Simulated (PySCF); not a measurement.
Can point charges reproduce the dipole moment of `c12c(C1)c(O)ccc2`?

Coordinates (GFN2-xTB, Å) and charges (e) from the PBE0/pcSseg-1 density (PySCF):

| atom | x | y | z | Mulliken | IAO | Hirshfeld | ESP-fitted |
| --- | --- | --- | --- | --- | --- | --- | --- |
| O1 | -0.360 | 2.558 | -0.095 | -0.3761 | -0.4691 | -0.1890 | -0.5625 |
| C2 | -0.287 | 1.202 | -0.027 | +0.1576 | +0.2086 | +0.0765 | +0.2746 |
| C3 | -1.418 | 0.380 | 0.196 | -0.1614 | -0.2136 | -0.0789 | -0.4102 |
| C4 | -1.343 | -0.998 | 0.265 | -0.1004 | -0.1399 | -0.0476 | -0.0658 |
| C5 | -0.134 | -1.705 | 0.119 | -0.0767 | -0.1835 | -0.0601 | -0.3327 |
| C6 | 0.926 | -0.885 | -0.094 | -0.1265 | -0.0032 | -0.0156 | +0.1181 |
| C7 | 0.861 | 0.487 | -0.164 | -0.0913 | -0.0692 | -0.0440 | +0.0870 |
| C8 | 2.197 | -0.150 | -0.334 | -0.0380 | -0.2515 | -0.0588 | -0.3674 |
| H9 | -1.275 | 2.838 | 0.032 | +0.2354 | +0.3630 | +0.1804 | +0.4381 |
| H10 | -2.381 | 0.859 | 0.318 | +0.0944 | +0.1418 | +0.0413 | +0.1826 |
| H11 | -2.253 | -1.554 | 0.439 | +0.0936 | +0.1542 | +0.0487 | +0.1494 |
| H12 | -0.096 | -2.782 | 0.176 | +0.0898 | +0.1568 | +0.0497 | +0.1844 |
| H13 | 2.643 | -0.178 | -1.322 | +0.1498 | +0.1528 | +0.0488 | +0.1521 |
| H14 | 2.920 | -0.073 | 0.471 | +0.1498 | +0.1528 | +0.0489 | +0.1521 |

Problem. Form Σ q r in debye for every column and set it beside the full dipole.

Solution. The full density gives (-1.37, -0.10, 0.22) D, 1.40 D in size; dipole vectors point from the negative to the positive end.

| scheme | μx | μy | μz | size (D) | share of the full size (%) | angle to the full dipole (°) |
| --- | --- | --- | --- | --- | --- | --- |
| Mulliken | 1.32 | -1.03 | -0.14 | 1.67 | 120 | 138 |
| IAO | -1.46 | -0.64 | 0.27 | 1.62 | 116 | 19 |
| Hirshfeld | -0.59 | 0.24 | 0.08 | 0.64 | 46 | 26 |
| ESP-fitted | -1.38 | -0.11 | 0.22 | 1.40 | 100 | 0 |

Problem. Which set comes closest?

Solution. Length of the difference vector: ESP-fitted 0.01 D, IAO 0.55 D, Hirshfeld 0.87 D, Mulliken 2.87 D. Closest: ESP-fitted. The schemes that divide the density aren't constrained to reproduce the dipole.

Problem. What is left for the Hirshfeld atoms' own dipoles?

Solution. The Hirshfeld atoms' densities add up to the full density, so μ = Σ q r + Σ (atomic dipoles). The atomic dipoles sum to (-1.37, -0.10, 0.22) − (-0.59, 0.24, 0.08) = (-0.78, -0.34, 0.14) D, 0.87 D in size.

Problem. With the origin at the mean of the coordinates, (0.000, 0.000, -0.002) Å, which are the largest single terms, by size, of the IAO dipole along the direction of the full one?

Solution. C8 +2.66, H13 -2.05, H14 -2.05, H9 +1.84, H11 +1.78 D; all 14 atoms together +1.53 D. The single terms depend on the origin, their sum doesn't.

Problem. Give the size of the full dipole in other units.

Solution. 1.40 D = 0.549 au = 0.290 e·Å = 4.65 × 10⁻³⁰ C·m.

The structure is a single GFN2-xTB conformer in the gas phase; no vibrational or solvent corrections.

Conformer computed: `[OH:1][c:2]1[cH:3][cH:4][cH:5][c:6]2[c:7]1[CH2:8]2`: H–O1–C2–C3 0°.

Timing: the PBE0/pcSseg-1 NMR shielding run behind this (14 atoms in its input) took 23 s on one thread of Intel Xeon Platinum 8488C, with a peak memory of 0.73 GiB. The host was shared with other jobs.
